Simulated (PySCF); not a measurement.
H3AlCl2O, singlet, at a GFN2-xTB geometry (such geometries of metal compounds can be far from the true shape).

PySCF was given this input:
```python
from pyscf import gto, scf, dft

mol = gto.M(
    atom='''
Al   -0.36320810    0.14938659    0.35375760
H    -1.47130026    0.32044638    1.39339554
Cl    1.54066332    0.31585539    1.09935958
Cl   -0.89222251    0.68520174   -1.55448935
O    -0.47623658   -1.81955781    0.18334962
H     0.02344745   -2.44302034    0.72130418
H    -1.04404295   -2.28096025   -0.44313938
''',
    basis='cc-pvdz',
    verbose=4,
    max_memory=1800,
)

mf = dft.RKS(mol)
mf.xc = 'camb3lyp'
mf = mf.density_fit(auxbasis='def2-universal-jkfit')
mf.kernel()
```

Q: What does this run give for the HOMO-LUMO gap, Mulliken (on the basis functions themselves) charges in atom order, nuclear repulsion energy?

A: 
The HOMO-LUMO gap comes out as 10.01 eV. The Mulliken (on the basis functions themselves) charges in atom order is Al1 0.39, H2 -0.16, Cl3 -0.24, Cl4 -0.24, O5 -0.15, H6 0.20, H7 0.20 and the nuclear repulsion energy is 267.7461 Eh.
